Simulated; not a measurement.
A set of 12 reactions (ligand exchange), with CCSD(T)/CBS values in kJ/mol:

| reaction | ΔE |
| --- | --- |
| `BB(C)I` + `N=CO` → `BN=CO` + `CBI` | -100.0 |
| `O=C(S)[NH][GeH3]` + `OB(O)O` → `OB(O)[O][GeH3]` + `NC(=O)S` | -0.6 |
| `C[SiH](F)F` + HBr → `C[SiH](F)Br` + H–F | 50.0 |
| `C[NH][AlH][O][SiH3]` + `CB(C)N` → `CB(C)N[SiH3]` + `C[NH][AlH][OH]` | 73.5 |
| `CB[CH2][AlH2]` + `N[SiH2]O[SiH3]` → `[AlH2][NH][SiH2]O[SiH3]` + `CBC` | -77.2 |
| `B[SiH2]C(F)Cl` + `C=C(O)[SiH3]` → `BOC(=C)[SiH3]` + `FC([SiH3])Cl` | -164.1 |
| `FC(F)(Cl)C[SiH3]` + `SC1CO1` → `[SiH3]SC1CO1` + `CC(F)(F)Cl` | -70.2 |
| `[SiH3][GeH2][SiH2][GeH2][GeH3]` + `NB(F)F` → `FB(F)N[SiH3]` + `[GeH3][SiH2][GeH2][GeH3]` | -16.7 |
| `BOB[SiH3]` + `CC(O)[SiH3]` → `BOC(C)[SiH3]` + `OB[SiH3]` | -43.6 |
| `NCN[SiH2]N` + `N=C(F)S` → `N=C(F)S[SiH2]N` + `NCN` | -5.1 |
| `C=C[SiH2]S[SiH](Cl)Cl` + NH₃ → `N[SiH](Cl)Cl` + `C=C[SiH2]S` | 6.6 |
| `[SiH3]NCBCl` + `O[SiH2][SiH3]` → `[SiH3][SiH2]OBCl` + `CN[SiH3]` | -142.3 |

Gas-phase electronic energies from the program, PBE0-D4/def2-TZVP geometries. CCSD(T)/CBS adds triple-zeta CCSD(T) − MP2 to the extrapolated MP2 energy (def2 sets, frozen cores). This one scheme is used for every species. Functionals use def2-TZVPP. B3LYP here is the variant with VWN-RPA as its local correlation; programs differ in this. def2 core potentials past Kr. For Br, Ge, I outer-core shells are correlated without core-valence functions, which leaves a few kJ/mol of doubt a bond. Scalar relativity is left out up to krypton. One conformer a species, not always the lowest. Close contacts that the SMILES don't draw, and that count in the energies: I···B 2.66 Å in `BB(C)I`.

Q: Give the mean, mean absolute and largest difference (level minus CCSD(T)/CBS, kJ/mol) for: PBE-D4, r2SCAN-D4, PBE0-D4, B3LYP-D4, B2PLYP, B3LYP, HF/def2-TZVPP, MP2/def2-TZVPP, SCS-MP2/def2-TZVPP, CCSD/def2-TZVPP, HF/def2-QZVPP, SCS-MP2/def2-QZVPP, HF/CBS(def2), MP2/CBS(def2). (Estimate.)

A: Computed: 
| level | mean | mean absolute | largest |
| --- | --- | --- | --- |
| PBE-D4 | 1.6 | 6.4 | 15.3 |
| r2SCAN-D4 | -0.2 | 2.7 | -5.6 |
| PBE0-D4 | 1.3 | 4.3 | 11.3 |
| B3LYP-D4 | -1.4 | 3.7 | -11.6 |
| B2PLYP | -2.7 | 5.6 | -12.4 |
| B3LYP | -3.0 | 6.8 | -20.3 |
| HF/def2-TZVPP | -5.0 | 14.9 | -30.9 |
| MP2/def2-TZVPP | -1.5 | 2.5 | -7.7 |
| SCS-MP2/def2-TZVPP | -2.3 | 4.5 | -9.5 |
| CCSD/def2-TZVPP | -0.6 | 4.0 | -9.9 |
| HF/def2-QZVPP | -5.2 | 15.8 | -32.1 |
| SCS-MP2/def2-QZVPP | -2.2 | 4.1 | -9.3 |
| HF/CBS(def2) | -5.2 | 16.0 | -32.2 |
| MP2/CBS(def2) | -1.2 | 2.8 | 7.5 |

The largest T1 diagnostic in the set is 0.015, for `BN=CO` (customary mark 0.02).

CCSD(T)/CBS is a level of theory with its own doubt, and the functionals carry their triple-zeta basis error, so these figures describe this set and don't rank the functionals.

Wall-clock times of runs on species here (2 to 17 atoms): PBE-D4/def2-TZVPP single point (48 runs), 0.2 to 4.6 s each on 2 to 4 threads, plus one NVIDIA H100 GPU for 3 of the runs; B3LYP-D4/def2-TZVPP single point (48 runs), 0.25 to 9 s each on 2 to 4 threads, plus one NVIDIA H100 GPU for 3 of the runs; MP2/def2-QZVPP single point (43 runs), 3.9 to 46 s each on 2 to 4 threads, plus one NVIDIA H100 GPU for 3 of the runs; PBE0-D4/def2-TZVP vibrational analysis (36 runs), 1.2 s to 6.3 min each on 2 to 4 threads, plus one NVIDIA H100 GPU for one of the runs. They ran on various AMD EPYC, Arm Neoverse and Intel Xeon processors (where recorded). Some hosts and some GPUs were shared, and the program was a development build.
